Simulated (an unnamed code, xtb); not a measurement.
# CH2BGaN: which of two structures lies lower

Structure a is a doublet given by its coordinates and structure b is a doublet given by its coordinates. Both are isolated molecules in the gas phase, relaxed with BLYP-D3(BJ)/def2-SVP.

a (Å):

```csv
atom,x (Å),y (Å),z (Å)
C,-0.4048,-1.0622,0.3888
B,0.9225,0.8973,-0.7330
Ga,-1.4783,-2.6497,1.2988
N,0.2059,-0.1605,-0.1275
H,2.0373,1.1400,-0.3263
H,0.3881,1.5111,-1.6301
```

Close contacts (Å): C1–Ga3 2.12, C1–N4 1.21, B2–N4 1.41, B2–H5 1.21, B2–H6 1.21.

b (Å):

```xyz
6

C    -0.0703   -1.5617   -1.4400
B    -1.5214   -1.6577   -1.7708
Ga    3.0386   -1.3558   -0.7302
N     1.1008   -1.4842   -1.1729
H    -2.0904   -2.7129   -1.5940
H    -2.0856   -0.6775   -2.2060
```

Close contacts (Å): C1–B2 1.49, C1–N4 1.20, Ga3–N4 1.99, B2–H5 1.21, B2–H6 1.21.

Q: Which of the two would you expect CCSD(T)/def2-SVP + ΔMP2/def2-TZVPP electronic energies to favour?

A: Structure b; the calculation gives E(b) − E(a) = −8.5 kcal/mol.

How the difference moves with the method:

```
                             level              geometry  E(b) − E(a) (kcal/mol)  departure from the last row (kcal/mol)  job, with rough time for the two
                          GFN2-xTB              GFN2-xTB                     −16.0                                    −7.5                      optimisation
                         HF/STO-3G              GFN2-xTB                      −3.6                                    +4.9                single point, 13 s
                r2SCAN-D4/def2-SVP              GFN2-xTB                      −9.1                                    −0.5               single point, 5.3 s
              BLYP-D3(BJ)/def2-SVP  BLYP-D3(BJ)/def2-SVP                      −6.8                                    +1.8                optimisation, 35 s
                       HF/def2-SVP  BLYP-D3(BJ)/def2-SVP                      −9.1                                    −0.5           part of the CCSD(T) run
                      MP2/def2-SVP  BLYP-D3(BJ)/def2-SVP                     −11.3                                    −2.8           part of the CCSD(T) run
                  CCSD(T)/def2-SVP  BLYP-D3(BJ)/def2-SVP                      −7.8                                    +0.7                      single point
CCSD(T)/def2-SVP + ΔMP2/def2-TZVPP  BLYP-D3(BJ)/def2-SVP                      −8.5                                                        single point, 66 s
```

The levels shown agree on the order. The largest departure from CCSD(T)/def2-SVP + ΔMP2/def2-TZVPP is that of GFN2-xTB, 7.5 kcal/mol. The last row adds to CCSD(T) the change of the MP2 difference between the two basis sets, here −0.7 kcal/mol.

With harmonic frequencies from BLYP-D3(BJ)/def2-SVP (ideal gas, rigid rotor, one conformer each, 298.15 K, 1 atm): on the last row, ΔE + ΔZPE = −8.8, ΔH = −8.8, ΔG = −8.7 kcal/mol.

Open shells are spin-unrestricted, with notable spin contamination under HF/STO-3G. The correlated steps freeze 12 core orbitals; the filled d shell of Ga is correlated, in a basis made for valence electrons. Run with the unnamed code, xtb 6.7.1; the last row on 2 threads of Intel(R) Xeon(R) Processor @ 2.70GHz on a shared host.
